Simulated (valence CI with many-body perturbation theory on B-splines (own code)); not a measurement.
**E1 line list for Ds6+**

Level of theory: relativistic CI+MBPT: four valence electrons over a frozen Dirac-Fock core [Rn] 5f14, radial functions for each j: 7 s, 7 p, 8 d, 6 f, 4 g, 1 h, with the one-electron correlation potential Σ1, the two-electron term Σ2, the three-electron term Σ3, Breit, model QED; selected CI, second order for the rest, scaled by the run's own slope (own B-spline code, finite nucleus).

No measured spectrum was set against this ion. As an estimate, terms of the open shell hold to 2 to 4 % of their energy, and close levels can change places; different configurations can be misplaced against each other by 1,000 to 8,000 cm⁻¹. The list stops below the first excitations out of the core. The start configuration was taken from a lighter ion of the sequence.

Lines 101 to 150 of 600 in falling wavelength, among levels below 269920 cm⁻¹, chosen from the strongest by gf and those to the six lowest levels. Wavelengths and rates use the calculated energies, so an error of 2000 cm⁻¹ moves a line at 1086 Å by 2.2 % and its rate by three times that or more. Electric multipoles are in the length gauge, E1 and E2 with the static RPA response of the core. Weak lines are less certain than strong ones. Lines between different terms over intervals too small for the method are left out, as are lines whose strength nearly cancels. Where a level lies close to another of its J and parity, the split of strength between their lines is uncertain. The highest levels of a list are the least certain.

Levels are named by their leading jj configuration (3d3/2^4 stands for four electrons in 3d with j = 3/2), which in mixed levels can hold well under half, so a name can repeat and another be missing. Letters in brackets count levels of one name in rising energy.

```csv
λ vac (Å),Upper,Lower,A (s⁻¹),S (a.u.)
1086,(6d3/2 6d5/2^2 7p1/2) J=3 [b],(6d3/2 6d5/2^2 7s) J=2 [a],7.37e+07,3.26e-01
1085,(6d3/2 6d5/2^2 7p1/2) J=5 [b],(6d3/2 6d5/2^2 7s) J=4 [b],5.07e+07,3.51e-01
1083,(6d3/2^2 6d5/2 7p1/2) J=3 [c],(6d3/2^2 6d5/2 7s) J=3 [c],5.48e+08,2.41e+00
1078,(6d3/2^2 6d5/2 7p1/2) J=4 [b],(6d3/2^2 6d5/2 7s) J=5,7.06e+08,3.93e+00
1078,(6d3/2 6d5/2^2 7p1/2) J=4 [c],(6d3/2 6d5/2^2 7s) J=3 [b],1.29e+08,7.19e-01
1073,(6d5/2^3 7p1/2) J=5,(6d5/2^3 7s) J=5,4.79e+08,3.21e+00
1073,(6d3/2 6d5/2^2 7p1/2) J=5 [b],(6d3/2 6d5/2^2 7s) J=6,8.03e+08,5.38e+00
1071,(6d3/2^3 7p1/2) J=1,(6d3/2^3 7s) J=1,1.68e+08,3.04e-01
1070,(6d3/2^2 6d5/2 7p1/2) J=2 [b],(6d3/2^2 6d5/2 7s) J=2 [a],1.12e+08,3.38e-01
1069,(6d3/2 6d5/2^2 7p1/2) J=4 [b],(6d3/2 6d5/2^2 7s) J=4 [a],6.54e+07,3.55e-01
1062,(6d3/2^2 6d5/2 7p1/2) J=3 [b],(6d3/2^2 6d5/2 7s) J=4 [a],7.30e+08,3.02e+00
1059,(6d3/2 6d5/2^2 7p1/2) J=4 [b],(6d3/2 6d5/2^2 7s) J=5 [a],6.82e+08,3.60e+00
1059,(6d3/2^2 6d5/2 7p1/2) J=4 [a],(6d3/2 6d5/2^3) J=3 [b],1.24e+08,6.55e-01
1033,(6d3/2^2 6d5/2 7p1/2) J=2 [b],(6d3/2 6d5/2^3) J=3 [b],1.76e+08,4.78e-01
1027,(6d3/2^2 7s 7p1/2) J=3,(6d3/2 6d5/2^2 7s) J=3 [c],1.25e+08,4.68e-01
1023,(6d3/2 6d5/2^2 7p1/2) J=3 [d],(6d3/2 6d5/2^2 7s) J=4 [b],8.85e+07,3.27e-01
1010,(6d3/2^2 6d5/2 7p1/2) J=1 [b],(6d3/2^2 6d5/2 7s) J=1 [a],3.64e+08,5.56e-01
1002,(6d3/2^2 6d5/2 7p1/2) J=2 [b],(6d3/2^2 6d5/2 7s) J=3 [a],2.56e+08,6.34e-01
1001,(6d3/2^2 6d5/2 7p1/2) J=1 [b],(6d3/2^2 6d5/2 7s) J=2 [a],2.69e+08,4.00e-01
997.0,(6d3/2 6d5/2^2 7p1/2) J=6,(6d3/2 6d5/2^2 7s) J=5 [a],6.53e+07,4.16e-01
990.6,(6d3/2 6d5/2^2 7p1/2) J=4 [a],(6d3/2^2 6d5/2 7s) J=4 [b],1.57e+08,6.79e-01
985.6,(6d3/2 6d5/2^2 7p1/2) J=3 [a],(6d3/2^2 6d5/2 7s) J=4 [b],1.02e+08,3.39e-01
979.3,(6d3/2 6d5/2^2 7p1/2) J=4 [a],(6d3/2^2 6d5/2 7s) J=3 [b],1.09e+08,4.56e-01
974.3,(6d3/2 6d5/2^2 7p1/2) J=3 [a],(6d3/2^2 6d5/2 7s) J=3 [b],1.01e+08,3.22e-01
961.0,(6d5/2^3 7p1/2) J=4,(6d3/2 6d5/2^2 7s) J=5 [b],9.53e+07,3.76e-01
958.2,(6d3/2^2 6d5/2 7p1/2) J=3 [a],(6d3/2^3 7s) J=2,2.25e+08,6.84e-01
953.3,(6d3/2 6d5/2^2 7p1/2) J=2 [a],(6d3/2^2 6d5/2 7s) J=1 [b],1.59e+08,3.40e-01
949.5,(6d3/2^2 6d5/2 7p1/2) J=5,(6d3/2 6d5/2^3) J=5,7.62e+07,3.54e-01
949.1,(6d3/2 6d5/2^2 7p1/2) J=5 [a],(6d3/2^2 6d5/2 7s) J=4 [b],1.27e+08,5.89e-01
916.7,(6d3/2 6d5/2^2 7p1/2) J=3 [b],(6d3/2^2 6d5/2 7s) J=3 [c],1.01e+08,2.68e-01
908.1,(6d3/2 6d5/2^2 7p1/2) J=3 [a],(6d3/2 6d5/2^3) J=4 [b],1.27e+08,3.29e-01
883.2,(6d3/2^2 6d5/2 7p1/2) J=4 [b],(6d3/2 6d5/2^3) J=5,9.39e+07,2.87e-01
881.9,(6d5/2^3 7p1/2) J=5,(6d3/2 6d5/2^2 7s) J=4 [b],1.23e+08,4.57e-01
878.7,(6d5/2^3 7p1/2) J=2 [a],(6d3/2 6d5/2^2 7s) J=2 [b],1.42e+08,2.38e-01
858.0,(6d3/2^3 7p1/2) J=1,(6d3/2^2 6d5/2^2) J=0 [a],8.00e+06,7.48e-03
831.5,(6d3/2^2 6d5/2 7p3/2) J=4 [a],(6d3/2 6d5/2^2 7s) J=3 [a],1.69e+08,4.31e-01
812.0,(6d3/2^3 7p1/2) J=2,(6d3/2^3 6d5/2) J=3,6.20e+06,8.19e-03
808.0,(6d5/2^3 7p1/2) J=5,(6d3/2 6d5/2^2 7s) J=4 [a],1.24e+08,3.55e-01
788.5,(6d3/2^2 6d5/2 7p3/2) J=5 [b],(6d3/2 6d5/2^2 7s) J=4 [b],1.04e+08,2.78e-01
782.3,(6d3/2^2 6d5/2 7p3/2) J=2 [b],(6d3/2^2 6d5/2 7s) J=2 [c],1.87e+08,2.21e-01
777.9,(6d3/2 6d5/2 7s 7p1/2) J=3,(6d3/2 6d5/2^2 7s) J=4 [b],1.42e+08,2.31e-01
751.6,(6d3/2^2 6d5/2 7p3/2) J=5 [a],(6d3/2 6d5/2^2 7s) J=4 [a],1.00e+08,2.31e-01
740.6,(6d3/2^3 7p3/2) J=3,(6d3/2^2 6d5/2 7s) J=2 [a],2.89e+08,4.06e-01
740.4,(6d3/2^3 7p1/2) J=1,(6d3/2^3 6d5/2) J=2,3.93e+07,2.36e-02
730.3,(6d3/2^3 7p1/2) J=2,(6d3/2^3 6d5/2) J=1,1.22e+07,1.18e-02
728.9,(6d3/2^2 6d5/2 7p3/2) J=5 [b],(6d3/2 6d5/2^2 7s) J=4 [a],1.25e+08,2.63e-01
726.3,(6d3/2 6d5/2 7s 7p1/2) J=4,(6d3/2 6d5/2^2 7s) J=4 [a],1.55e+08,2.64e-01
724.1,(6d3/2^2 6d5/2 7p3/2) J=5 [b],(6d3/2 6d5/2^2 7s) J=5 [a],2.01e+08,4.14e-01
709.4,(6d3/2^2 6d5/2 7p3/2) J=4 [a],(6d3/2^2 6d5/2 7s) J=3 [b],2.02e+08,3.20e-01
706.2,(6d3/2 6d5/2^2 7p1/2) J=4 [c],(6d3/2^2 6d5/2 7s) J=3 [a],1.79e+08,2.80e-01
```

Timing: the run behind this took 5.1 min of wall time on one thread of Arm Neoverse V1. The host was shared with other jobs, which can slow a run.
